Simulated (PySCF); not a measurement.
Members of one family of related compounds. Method: TDDFT CAM-B3LYP/def2-SVPD, vertical, gas phase, core orbitals frozen in the response (PySCF 2.14.0, density-fitted response routines). Geometries: PBE0-D3(BJ)/def2-SVP; one conformer of each isolated species. Triplets are in the Tamm–Dancoff approximation.

**Question.** Rank by computed lowest singlet excitation energy, highest first.
A. `CC(=O)O[SiH]1N[SiH2]N1`
B. `CC(C)O[SiH]1N[SiH2]N1`
C. `O=C([SiH]1N[SiH2]N1)C(F)(F)F`
D. `COC(=O)[SiH]1N[SiH2]N1`
E. `C=C(C)[SiH]1N[SiH2]N1`
F. `CN(C)[SiH]1N[SiH2]N1`

**Answer.** B (6.16 eV), F (6.01 eV), A (5.89 eV), E (5.75 eV), D (4.69 eV), C (3.25 eV).

```csv
SMILES,S1 (eV),HOMO (eV),gap (eV),first f ≥ 0.01 (nm),f (S1),S1 mainly
CC(C)O[SiH]1N[SiH2]N1,6.16,-8.57,9.50,201,0.027,H→L (93%)
CN(C)[SiH]1N[SiH2]N1,6.01,-7.71,8.74,206,0.071,H→L (52%)
CC(=O)O[SiH]1N[SiH2]N1,5.89,-8.81,9.60,200,0.001,H-2→L+2 (31%)
C=C(C)[SiH]1N[SiH2]N1,5.75,-8.56,9.04,213,0.000,H-1→L (90%)
COC(=O)[SiH]1N[SiH2]N1,4.69,-8.62,8.59,222,0.002,H→L (70%)
O=C([SiH]1N[SiH2]N1)C(F)(F)F,3.25,-8.82,7.67,241,0.001,H→L (75%)
```

H and L stand for HOMO and LUMO.

Mean S1 by what the SMILES shows (count): single bonds only 6.09 eV (2); a double or triple bond but no aromatic ring 4.89 eV (4).

- `CC(C)O[SiH]1N[SiH2]N1`: Löwdin shares by element: HOMO nitrogen 75%, silicon 6% or more, oxygen 5%; LUMO silicon 33%, hydrogen 19% or more (atoms not listed hold the other 48%).
- `CN(C)[SiH]1N[SiH2]N1`: Löwdin shares by element: HOMO nitrogen 58% or more, carbon 17% (atoms not listed hold the other 26%); LUMO silicon 26% or more, hydrogen 21% or more, nitrogen 10% or more (atoms not listed hold the other 44%).
- `CC(=O)O[SiH]1N[SiH2]N1`: Löwdin shares by element: HOMO nitrogen 79%, silicon 12%; LUMO silicon 34%, hydrogen 19% or more (atoms not listed hold the other 47%).
- `C=C(C)[SiH]1N[SiH2]N1`: Löwdin shares by element: HOMO (one of a set within 0.03 eV) nitrogen 72%, silicon 6% or more, carbon 5% or more (atoms not listed hold the other 18%); LUMO carbon 34% or more, silicon 26% (atoms not listed hold the other 40%).
- `COC(=O)[SiH]1N[SiH2]N1`: Löwdin shares by element: HOMO nitrogen 25%, oxygen 25% or more, carbon 11% or more (atoms not listed hold the other 39%); LUMO silicon 28%, carbon 19% or more, oxygen 16% or more (atoms not listed hold the other 38%).
- `O=C([SiH]1N[SiH2]N1)C(F)(F)F`: Löwdin shares by element: HOMO oxygen 25%, nitrogen 19% or more, carbon 13% or more, silicon 11% or more (atoms not listed hold the other 32%); LUMO carbon 40%, oxygen 32%, silicon 10% or more (atoms not listed hold the other 18%).

Without π bonds the low states are Rydberg-like; a valence basis with one diffuse set may place them up to an eV too high.

Run times: 6 timed runs behind this (TDDFT CAM-B3LYP/def2-SVPD; inputs of 15 to 20 atoms) took 5.1 to 17 min of wall time each (median 6.9 min), on one thread of various Arm Neoverse and Intel Xeon processors. The hosts were shared with other jobs, which can slow a run.
